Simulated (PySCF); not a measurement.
Job file and geometry (Å, from GFN2-xTB) of an NMR shielding run on SMILES SCC#C[CH2][GeH3], C4H8GeS, GIAO PBE0/pcSseg-1 NMR shielding, non-relativistic, gas phase in PySCF; density fitting, a coarse starting grid and PySCF grid level 2 are the driver's defaults:

```
$ OMP_NUM_THREADS=1 python probes_run.py task.json out

{"job": {"kind": "nmr", "xc": "PBE0", "basis": "pcSseg-1"}, "charge": 0, "multiplicity": 1}
S      3.123368     0.980517     0.423987
C      2.551201    -0.655889    -0.216866
C      1.119485    -0.700564    -0.346793
C     -0.078859    -0.674028    -0.418117
C     -1.516596    -0.664602    -0.518359
Ge    -2.287179     0.972654     0.297566
H      2.358913     0.970743     1.513945
H      3.041650    -0.760866    -1.185785
H      2.914725    -1.425828     0.466661
H     -1.809799    -0.711361    -1.570727
H     -1.925297    -1.546101    -0.016637
H     -1.771310     2.201222    -0.374143
H     -1.941763     1.060497     1.748833
H     -3.779216     0.953133     0.174270
```

Task: Write the output of this run.

Result: 
```
coarse grid: 54232 points
cycle   1  E = -2631.4342257329  dE = -5.771e-02  |g| = 8.898e-01  |ddm| = 3.955e+00
cycle   2  E = -2631.4268971520  dE =  7.329e-03  |g| = 8.655e-01  |ddm| = 1.172e+00
cycle   3  E = -2631.5010713696  dE = -7.417e-02  |g| = 8.906e-02  |ddm| = 6.252e-01
cycle   4  E = -2631.5016231744  dE = -5.518e-04  |g| = 4.971e-02  |ddm| = 1.043e-01
cycle   5  E = -2631.5022052584  dE = -5.821e-04  |g| = 1.340e-02  |ddm| = 4.665e-02
cycle   6  E = -2631.5022476543  dE = -4.240e-05  |g| = 2.393e-03  |ddm| = 1.497e-02
cycle   7  E = -2631.5022488254  dE = -1.171e-06  |g| = 5.129e-04  |ddm| = 3.385e-03
final grid: 112592 points
cycle   8  E = -2631.5022608365  dE = -1.770e-09  |g| = 5.630e-04  |ddm| = 2.958e-03
cycle   9  E = -2631.5022607919  dE =  4.465e-08  |g| = 7.062e-04  |ddm| = 1.193e-03
cycle  10  E = -2631.5022609148  dE = -1.229e-07  |g| = 6.447e-05  |ddm| = 6.713e-04
cycle  11  E = -2631.5022609157  dE = -9.468e-10  |g| = 2.665e-05  |ddm| = 7.760e-05
converged SCF energy = -2631.5022609157

GIAO shielding tensors (ppm)
atom      isotropic    diamagn.    paramagn.     s11        s22        s33       span
  0 S      531.972    1055.737    -523.765    317.708    489.104    789.104    471.397
  1 C      167.210     252.936     -85.726    152.401    170.406    178.822     26.420
  2 C      102.518     266.492    -163.975     10.450     22.041    275.062    264.611
  3 C       97.548     263.183    -165.635     17.864     21.677    253.103    235.239
  4 C      186.260     253.983     -67.723    177.684    179.001    202.096     24.413
  5 Ge    1557.740    2755.185   -1197.445   1481.331   1515.041   1676.847    195.516
  6 H       29.773      30.922      -1.149     23.890     28.676     36.753     12.863
  7 H       28.870      29.328      -0.459     22.935     27.563     36.111     13.176
  8 H       28.028      29.343      -1.314     21.328     27.688     35.069     13.741
  9 H       29.712      29.651       0.062     23.667     28.295     37.174     13.508
 10 H       29.752      29.771      -0.020     23.728     28.310     37.218     13.490
 11 H       27.999      29.125      -1.126     21.599     23.400     38.997     17.398
 12 H       28.082      29.297      -1.215     21.750     23.458     39.039     17.289
 13 H       28.034      28.494      -0.461     21.256     22.395     40.449     19.193
```

Relativistic effects, spin–orbit coupling among them, are left out; they matter for Ge and for the light atoms bonded to it.

Size and cost of the density-fitted run: 173 basis functions, 24 s wall time on 1 thread of an Arm Neoverse V2, shared host; peak memory 0.75 GiB.
